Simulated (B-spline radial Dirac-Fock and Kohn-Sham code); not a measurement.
Form factor and incoherent scattering function of Fr⁸⁶⁺

System: francium as Fr⁸⁶⁺, 1s1.

Input file task.json (cfg lists n, l and occupation; rrms is the nuclear radius in fm):

```json
{"items": [{
  "Z": 87,
  "q": 86,
  "cfg": [[1, 0, 1]],
  "A": 223,
  "rrms": 5.6951,
  "do": ["scatter"],
  "s": [0.0, 0.06, 0.07, 0.09, 0.11, 0.14, 0.17, 0.21, 0.26, 0.32, 0.4, 0.5, 0.61, 0.76, 0.94, 1.16, 1.43, 1.77, 2.19, 2.71, 3.35, 4.14, 5.13],
  "pz": [0, 0.1, 0.14, 0.19, 0.27, 0.37, 0.51, 0.71, 0.99, 1.4, 1.9, 2.6, 3.6, 5.1, 7.0, 9.7, 13.0, 19.0, 26.0, 36.0, 50.0],
  "hv_scatter": [1000, 2000, 5000, 8047.8, 10000, 20000, 100000, 500000]
}]}
```

Launch: `python xray_run.py task.json out`

Level of theory: Dirac-Fock densities; a B-spline atomic structure program. f₀ is the Fourier transform of the spherical electron density, S the Waller-Hartree incoherent function, and s = sin θ/λ. The electron scattering factor follows from the Mott-Bethe formula f_e = 0.023934 Å⁻¹·(Z − f₀)/s².

```csv
s (Å⁻¹),f₀,S,f_e (Å)
0,1.000,0.000,–
0.06,1.000,0.000,571.757
0.07,1.000,0.000,420.066
0.09,1.000,0.000,254.114
0.11,1.000,0.000,170.109
0.14,1.000,0.000,105.017
0.17,1.000,0.000,71.222
0.21,1.000,0.000,46.674
0.26,1.000,0.000,30.449
0.32,1.000,0.000,20.101
0.4,1.000,0.001,12.865
0.5,0.999,0.001,8.233
0.61,0.999,0.002,5.532
0.76,0.999,0.003,3.564
0.94,0.998,0.004,2.330
1.16,0.997,0.006,1.530
1.43,0.996,0.009,1.007
1.77,0.993,0.014,0.657
2.19,0.990,0.021,0.429
2.71,0.984,0.032,0.280
3.35,0.976,0.048,0.183
4.14,0.963,0.072,0.120
5.13,0.945,0.107,0.078
```

f₀ starts at the number of electrons, 1. The sum of ⟨r²⟩ over the electrons is 0.0002987 bohr². For an ion f_e diverges as s goes to zero, because of the net charge.

Values without a named source are computed, but for edge energies of neutral atoms, which are taken from tables.
